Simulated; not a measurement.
ScO, multiplicity 2 (the spin of the measured ground state), most abundant isotopes (44.9559 and 15.9949 u). Constants from fifth-degree fits in 1/R to seven points on the lowest solution found; no spin–orbit coupling, no relativity up to Kr; ω_e x_e and α_e move by some per cent with the fit.

Codes used: unnamed code (Gaussian orbitals). Each number belongs to the level named beside it.

```json
[
 {"level": "PBE/def2-TZVPP", "r_e (Å)": "1.6648", "ω_e (cm⁻¹)": "979.8", "ω_e x_e (cm⁻¹)": "3.87", "α_e (cm⁻¹)": "0.00268"}
]
```

Question: Derive the rotational constants, the centrifugal constant, the fundamental, the zero-point energy and the force constant.

Answer: 
μ = 11.79748 u.
- PBE/def2-TZVPP: B_e = 16.8576/(μ r_e²) = 0.51559 cm⁻¹; B₀ = B_e − α_e/2 = 0.51425 cm⁻¹; D = 4B_e³/ω_e² = 5.71e-07 cm⁻¹; fundamental ω_e − 2ω_e x_e = 972 cm⁻¹; zero-point energy ω_e/2 − ω_e x_e/4 = 489 cm⁻¹; k = μ(2πcω_e)² = 667 N/m

The program is a quantum-chemistry and plane-wave code.
